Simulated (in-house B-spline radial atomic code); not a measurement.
**Ionising Ac⁵⁺ with different functionals**

Computed with a B-spline radial code for spherical atoms: scalar-relativistic (spin-free X2C) Hamiltonian, Fermi nucleus of rms radius 5.66974 fm, spin-polarised at highest spin, spherical fractional occupations for the functionals, the average over the highest-spin determinants for Hartree-Fock. The ionisation energy is the difference of two self-consistent energies, [Xe] 4f14 5d10 6s2 6p4 → [Xe] 4f14 5d10 6s2 6p3, without Breit or QED terms; ε is the level of the shell that loses the electron (its least bound occupied spin orbital). There is no spin-orbit coupling in this Hamiltonian.

Hybrids are left out here: with spherical fractional occupations of an open shell their exact exchange keeps a self-interaction that integer-occupation calculations don't have.

```json
{"method": "Hartree-Fock", "rung": "Hartree-Fock", "ΔSCF (eV)": "67.46", "-ε(6p) (eV)": "67.87"}
{"method": "LDA VWN5", "rung": "LDA", "ΔSCF (eV)": "69.56", "-ε(6p) (eV)": "63.83"}
{"method": "LDA PW92", "rung": "LDA", "ΔSCF (eV)": "69.57", "-ε(6p) (eV)": "63.83"}
{"method": "LDA exchange-only", "rung": "LDA", "ΔSCF (eV)": "67.57", "-ε(6p) (eV)": "61.99"}
{"method": "PBE", "rung": "GGA", "ΔSCF (eV)": "68.97", "-ε(6p) (eV)": "63.30"}
{"method": "PBEsol", "rung": "GGA", "ΔSCF (eV)": "69.00", "-ε(6p) (eV)": "63.38"}
{"method": "BLYP", "rung": "GGA", "ΔSCF (eV)": "69.04", "-ε(6p) (eV)": "63.26"}
{"method": "RPBE", "rung": "GGA", "ΔSCF (eV)": "68.76", "-ε(6p) (eV)": "63.14"}
{"method": "PW91", "rung": "GGA", "ΔSCF (eV)": "69.08", "-ε(6p) (eV)": "63.42"}
{"method": "BP86", "rung": "GGA", "ΔSCF (eV)": "69.18", "-ε(6p) (eV)": "63.51"}
{"method": "AM05", "rung": "GGA", "ΔSCF (eV)": "68.99", "-ε(6p) (eV)": "63.38"}
{"method": "OLYP", "rung": "GGA", "ΔSCF (eV)": "68.63", "-ε(6p) (eV)": "63.06"}
{"method": "TPSS", "rung": "meta-GGA", "ΔSCF (eV)": "68.78", "-ε(6p) (eV)": "63.22"}
{"method": "SCAN", "rung": "meta-GGA", "ΔSCF (eV)": "68.83", "-ε(6p) (eV)": "63.27"}
{"method": "r2SCAN", "rung": "meta-GGA", "ΔSCF (eV)": "68.40", "-ε(6p) (eV)": "63.13"}
{"method": "revTPSS", "rung": "meta-GGA", "ΔSCF (eV)": "68.70", "-ε(6p) (eV)": "63.19"}
```

Problem. How do they compare with the NIST value?

Solution. NIST lists 67 eV ± 2 (tabulated theory, ground level to ground level). Errors run from +0.46 to +2.57 eV; all lie within about twice that uncertainty, so the table can't rank the methods. Hartree-Fock also lacks correlation.

Cost: 16 timed runs behind this took 0.29 to 0.57 s of wall time each (median 0.33 s), on one thread (processor not recorded).
